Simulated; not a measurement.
Results of a calculation; reference values are marked as such.
All-electron atom: the holmium ion Ho3+ in [Xe] 4f9.5 5d0.5 (fractional occupations, a model configuration).

Code: a radial shooting solver on a logarithmic mesh with Libxc functionals. Model: non-relativistic Kohn-Sham, TPSS, spin-polarised, spherical densities, point nucleus; open shells are filled with parallel spins first (spin-orbit coupling, left out, can overturn this in heavy ions); meta-GGA in the generalised Kohn-Sham scheme; relativity is left out, which matters for an element this heavy.

Energy parts (Ry):
part                       energy
total                 -24133.5633
kinetic                24126.7696
electron-nucleus      -57204.0057
Hartree                 9459.2953
exchange-correlation    -515.6224

Orbitals (lengths in bohr, moments of r in powers of bohr; r(90%) holds 90 % of the orbital's charge):
orbital,occ.,eigenvalue (Ry),<1/r>,r(90%)
1s down,1,-3812.827,66.47,0.0402
1s up,1,-3812.827,66.47,0.0402
2s up,1,-615.0897,15.50,0.147
2s down,1,-615.0857,15.50,0.147
2p up,3,-586.5102,15.52,0.132
2p down,3,-586.5074,15.52,0.132
3s up,1,-138.8639,5.885,0.360
3s down,1,-138.7066,5.890,0.360
3p up,3,-125.9889,5.824,0.353
3p down,3,-125.8410,5.829,0.352
3d up,5,-102.0827,5.728,0.325
3d down,5,-101.9675,5.732,0.324
4s up,1,-29.12920,2.517,0.794
4s down,1,-28.81556,2.515,0.795
4p up,3,-23.98287,2.423,0.821
4p down,3,-23.66582,2.420,0.822
4d up,5,-14.77212,2.220,0.890
4d down,5,-14.44997,2.216,0.892
5s up,1,-5.51638,0.9851,1.91
5s down,1,-5.37764,0.9736,1.92
5p up,3,-4.08004,0.8819,2.13
5p down,3,-3.96249,0.8700,2.16
4f up,7,-3.31633,1.746,1.23
4f down,2.5,-3.00999,1.724,1.26
5d up,0.5,-1.97783,0.6391,3.02
5d down,0,-1.90552,0.6256,3.07

The highest occupied level is 5d up at -26.910 eV. Spin moment in Bohr magnetons: 5.

Time and hardware: the calculation behind this needed 0.18 s on one thread (processor not recorded).
